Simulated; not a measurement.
Reactions of CH$_{6}$O$_{2}$Si, SMILES `OCO[SiH3]`.

Gas-phase electronic energies from the program, PBE0-D4/def2-TZVP geometries. CCSD(T)/CBS adds triple-zeta CCSD(T) − MP2 to the extrapolated MP2 energy (def2 sets, frozen cores). This one scheme is used for every species, atoms too. Open shells (•) are unrestricted, without spin–orbit coupling. Spin–orbit coupling would lower the free atoms: a little for C, O, Si. Elements past krypton have def2 core potentials. For Ge, Te outer-core shells are correlated without core-valence functions, so the limit isn't a true one: a few kJ/mol of doubt a bond, and 10 to 20 or more in all where bonds break to atoms. Scalar relativity is left out up to krypton. One conformer a species, not always the lowest.

```csv
reaction,HF/CBS(def2) (kJ/mol),CCSD(T)/CBS(def2) (kJ/mol)
`OCO[SiH3]` → `C[SiH](O)O`,-258,-278
`OCO[SiH3]` + `N=CS` → `N=C([SiH3])S` + `OCO`,108,81
`OCO[SiH3]` + `[SiH3]C1=CN1` → `[SiH3]C1=CN1[SiH3]` + `OCO`,65,49
`OCO[SiH3]` → `OC(O)[SiH3]`,130,104
`OCO[SiH3]` + ethylene → `C=CCO[SiH3]` + H₂O,-17,-35
`OCO[SiH3]` + H₂Te → `[SiH3]OC[TeH]` + H₂O,11,-29
`OCO[SiH3]` + `S[CH2][GeH3]` → `[SiH3]S[CH2][GeH3]` + `OCO`,38,18
`OCO[SiH3]` + `N[SiH2]OP` → `[SiH3]OP` + `N[SiH2]OCO`,-3,-3
`OCO[SiH3]` + `OCO` → `OCOCO` + silanol,-4,-11
`OCO[SiH3]` → C• + 6 H• + 2 O• + Si•,2550,3560
```

Largest T1 diagnostic: 0.014, for `N=C([SiH3])S`.

Wall times of runs on species here (3 to 13 atoms): PBE0-D4/def2-TZVP relaxation (20 runs), 0.8 s to 3.1 min each; PBE0-D4/def2-TZVP vibrational analysis (14 runs), 0.8 s to 3.5 min each. They ran on 2 to 4 threads of various AMD EPYC and Arm Neoverse processors (where recorded). Some hosts were shared with other jobs. The program was a development build.
